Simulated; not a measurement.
Program: an electronic-structure code. Geometries: PBE0-D4/def2-TZVP. ΔE: electronic, gas phase. CCSD(T)/CBS is the MP2 limit (def2-TZVPP, def2-QZVPP) plus CCSD(T) − MP2 in def2-TZVPP, frozen cores. This one scheme is used for every species. DFT in def2-TZVPP. B3LYP here is the variant with VWN-RPA as its local correlation; programs differ in this. HSE06 is defined as in plane-wave codes. For Ga outer-core shells are correlated without core-valence functions, which leaves a few kJ/mol of doubt a bond. Scalar relativity is left out up to krypton.

Consider the redistribution: `C[S][GaH2]` + `C[N](C)[AlH2]` → `C[N](C)[GaH2]` + `C[S][AlH2]`.

```json
{"level": "LDA (SPW92)", "ΔE (kJ/mol)": "24.1", "difference from CCSD(T)/CBS": "1.3"}
{"level": "PBE-D4", "ΔE (kJ/mol)": "25.0", "difference from CCSD(T)/CBS": "2.2"}
{"level": "revPBE-D4", "ΔE (kJ/mol)": "24.2", "difference from CCSD(T)/CBS": "1.4"}
{"level": "BLYP-D4", "ΔE (kJ/mol)": "27.1", "difference from CCSD(T)/CBS": "4.3"}
{"level": "r2SCAN-D4", "ΔE (kJ/mol)": "26.6", "difference from CCSD(T)/CBS": "3.8"}
{"level": "B97M-V", "ΔE (kJ/mol)": "29.0", "difference from CCSD(T)/CBS": "6.2"}
{"level": "PBE0-D4", "ΔE (kJ/mol)": "26.3", "difference from CCSD(T)/CBS": "3.5"}
{"level": "B3LYP-D4", "ΔE (kJ/mol)": "28.2", "difference from CCSD(T)/CBS": "5.4"}
{"level": "r2SCANh-D4", "ΔE (kJ/mol)": "27.2", "difference from CCSD(T)/CBS": "4.4"}
{"level": "r2SCAN0-D4", "ΔE (kJ/mol)": "27.9", "difference from CCSD(T)/CBS": "5.1"}
{"level": "HSE06-D4", "ΔE (kJ/mol)": "26.3", "difference from CCSD(T)/CBS": "3.5"}
{"level": "BHLYP-D4", "ΔE (kJ/mol)": "29.9", "difference from CCSD(T)/CBS": "7.1"}
{"level": "CAM-B3LYP-D4", "ΔE (kJ/mol)": "27.7", "difference from CCSD(T)/CBS": "4.9"}
{"level": "ωB97X-V", "ΔE (kJ/mol)": "25.9", "difference from CCSD(T)/CBS": "3.1"}
{"level": "B2PLYP", "ΔE (kJ/mol)": "26.4", "difference from CCSD(T)/CBS": "3.6"}
{"level": "PBE-QIDH", "ΔE (kJ/mol)": "25.2", "difference from CCSD(T)/CBS": "2.4"}
{"level": "PBE", "ΔE (kJ/mol)": "25.4", "difference from CCSD(T)/CBS": "2.6"}
{"level": "revPBE", "ΔE (kJ/mol)": "25.4", "difference from CCSD(T)/CBS": "2.6"}
{"level": "BLYP", "ΔE (kJ/mol)": "28.1", "difference from CCSD(T)/CBS": "5.3"}
{"level": "r2SCAN", "ΔE (kJ/mol)": "26.8", "difference from CCSD(T)/CBS": "4.0"}
{"level": "PBE0", "ΔE (kJ/mol)": "26.7", "difference from CCSD(T)/CBS": "3.9"}
{"level": "B3LYP", "ΔE (kJ/mol)": "28.9", "difference from CCSD(T)/CBS": "6.1"}
{"level": "r2SCANh", "ΔE (kJ/mol)": "27.3", "difference from CCSD(T)/CBS": "4.5"}
{"level": "r2SCAN0", "ΔE (kJ/mol)": "28.0", "difference from CCSD(T)/CBS": "5.2"}
{"level": "HSE06", "ΔE (kJ/mol)": "26.7", "difference from CCSD(T)/CBS": "3.9"}
{"level": "BHLYP", "ΔE (kJ/mol)": "30.3", "difference from CCSD(T)/CBS": "7.5"}
{"level": "CAM-B3LYP", "ΔE (kJ/mol)": "28.1", "difference from CCSD(T)/CBS": "5.3"}
{"level": "LC-ωPBE", "ΔE (kJ/mol)": "24.8", "difference from CCSD(T)/CBS": "2.0"}
{"level": "HF/def2-SVP", "ΔE (kJ/mol)": "28.1", "difference from CCSD(T)/CBS": "5.3"}
{"level": "MP2/def2-SVP", "ΔE (kJ/mol)": "21.8", "difference from CCSD(T)/CBS": "-1.0"}
{"level": "CCSD/def2-SVP", "ΔE (kJ/mol)": "22.6", "difference from CCSD(T)/CBS": "-0.2"}
{"level": "HF/def2-TZVPP", "ΔE (kJ/mol)": "31.1", "difference from CCSD(T)/CBS": "8.3"}
{"level": "MP2/def2-TZVPP", "ΔE (kJ/mol)": "22.7", "difference from CCSD(T)/CBS": "-0.1"}
{"level": "SCS-MP2/def2-TZVPP", "ΔE (kJ/mol)": "23.7", "difference from CCSD(T)/CBS": "0.9"}
{"level": "CCSD/def2-TZVPP", "ΔE (kJ/mol)": "24.1", "difference from CCSD(T)/CBS": "1.3"}
{"level": "CCSD(T)/def2-TZVPP", "ΔE (kJ/mol)": "23.0", "difference from CCSD(T)/CBS": "0.2"}
{"level": "HF/def2-QZVPP", "ΔE (kJ/mol)": "31.1", "difference from CCSD(T)/CBS": "8.3"}
{"level": "MP2/def2-QZVPP", "ΔE (kJ/mol)": "22.6", "difference from CCSD(T)/CBS": "-0.2"}
{"level": "SCS-MP2/def2-QZVPP", "ΔE (kJ/mol)": "23.6", "difference from CCSD(T)/CBS": "0.8"}
{"level": "HF/CBS(def2)", "ΔE (kJ/mol)": "31.1", "difference from CCSD(T)/CBS": "8.3"}
{"level": "CCSD(T)/CBS", "ΔE (kJ/mol)": "22.8", "difference from CCSD(T)/CBS": "0"}
```

Largest T1 diagnostic among the species: 0.015.

In def2-TZVPP, CCSD(T) changes the Hartree–Fock value by −8.1 kJ/mol (the triples alone add −1.1 kJ/mol) and MP2 changes it by −8.5 kJ/mol. Leaving LDA and LC-ωPBE aside and taking each functional with its dispersion term where it has one, the values spread over 5.7 kJ/mol, from revPBE-D4 to BHLYP-D4.

CCSD(T)/CBS has its own doubt, a few kJ/mol and more with outer-core shells, so smaller differences from it don't rank the levels.

Wall times of runs on species here (8 to 12 atoms): revPBE-D4/def2-TZVPP single point (4 runs), 1.3 to 4.2 s each on 2 to 4 threads; LC-wPBE/def2-TZVPP single point (3 runs), 3 to 5.5 s each on 2 to 4 threads; CCSD(T)/def2-TZVPP single point (4 runs), 3.2 s to 3.2 min each on 2 to 4 threads, plus one NVIDIA H100 GPU for 3 of the runs; B3LYP-D4/def2-TZVPP single point (4 runs), 2.7 to 11 s each on 2 to 4 threads; B97M-V/def2-TZVPP single point (4 runs), 5.5 to 16 s each on 2 to 4 threads; PBE0-D4/def2-TZVP vibrational analysis (3 runs), 95 s to 5.2 min each on 2 to 4 threads. They ran on AMD EPYC 7R13 or Arm Neoverse V1 (where recorded). Some hosts and some GPUs were shared, so the times are rough. The program was a development build.
